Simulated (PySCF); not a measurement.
Screening by computed properties: pick the candidate that meets the target.

Species are written as SMILES; each is one conformer at its optimised geometry, gas phase, non-relativistic unless stated. Electronic properties by PySCF.

The conformers computed, where there is a choice (atom-mapped SMILES and torsion angles):
- `[CH3:1]/[CH:2]=[C:3](/[CH2:4][OH:5])[CH2:6][Cl:7]`: C2–C3–C4–O5 -121°, C2–C3–C6–Cl7 -83°, H–O5–C4–C3 63°
- `[CH3:1]/[CH:2]=[N:3]/[Si@@H:4]([NH2:5])[O:6][CH2:7][CH3:8]`: C2–N3–Si4–N5 -125°, N3–Si4–O6–C7 -173°, Si4–O6–C7–C8 157°, H–N5–Si4–N3 -63°, H–N5–Si4–N3 68°
- `[CH3:1][SiH2:2][C@H:3]([SiH3:4])[SiH2:5][CH:6]([CH3:7])[CH3:8]`: C1–Si2–C3–Si4 -173°, Si2–C3–Si5–C6 177°, C3–Si5–C6–C7 -178°
- `[CH3:1][CH:2]([CH3:3])[SiH2:4][CH2:5][CH2:6][SiH2:7][SiH3:8]`: C1–C2–Si4–C5 -56°, C2–Si4–C5–C6 -172°, Si4–C5–C6–Si7 -178°, C5–C6–Si7–Si8 -54°
- `[OH:1][CH2:2][CH2:3][C:4]1=[C:5]([CH2:6][F:7])[SiH2:8][SiH2:9]1`: O1–C2–C3–C4 -61°, C2–C3–C4–C5 100°, C4–C5–C6–F7 -179°, H–O1–C2–C3 56°
- `[CH2:1]=[C:2]([CH3:3])[CH2:4][C+:5]([CH3:6])[CH3:7]`: C1–C2–C4–C5 89°, C2–C4–C5–C6 86°

(1) Wanted: dipole moment above 2 D (PBE0/pcSseg-1) and HOMO–LUMO gap below 7.2 eV (PBE0/pcSseg-1), at GFN2-xTB geometries. Which candidate meets both?
A. `C[SiH2][C@H]([SiH3])[SiH2]C(C)C`
B. `CC(C)[SiH2]CC[SiH2][SiH3]`
C. `C/C=N/[Si@@H](N)OCC`
D. `C/C=C(/CO)CCl`

(2) Wanted: smallest rotational constant below 0.9 GHz (GFN2-xTB) and HOMO energy below -7 eV (PBE0/pcSseg-1), at GFN2-xTB geometries. Which candidate meets both?
A. `OCCC1=C(CF)[SiH2][SiH2]1`
B. `C/C=N/[Si@@H](N)OCC`
C. `C=C(C)C[C+](C)C`
D. `C/C=C(/CO)CCl`

Answers

(1) D. Computed values:
```csv
species,dipole moment,HOMO–LUMO gap
CC(C)[SiH2]CC[SiH2][SiH3],0.64 D,7.54 eV
C[SiH2][C@H]([SiH3])[SiH2]C(C)C,0.97 D,8.37 eV
C/C=N/[Si@@H](N)OCC,1.46 D,6.48 eV
C/C=C(/CO)CCl,3.18 D,6.92 eV
```

(2) A. Computed values:
```
                 species  smallest rotational constant  HOMO energy
OCCC1=C(CF)[SiH2][SiH2]1                     0.630 GHz     -7.58 eV
     C/C=N/[Si@@H](N)OCC                     0.722 GHz     -6.74 eV
           C/C=C(/CO)CCl                     1.050 GHz     -7.38 eV
         C=C(C)C[C+](C)C                     1.708 GHz    -12.48 eV
```

Cost: 6 timed runs behind this (PBE0/pcSseg-1 NMR shielding; inputs of 16 to 26 atoms) needed 19 s to 4 min of wall time each (median 45 s), on one thread of various Arm Neoverse and Intel Xeon processors (where recorded). Some hosts were shared with other jobs.
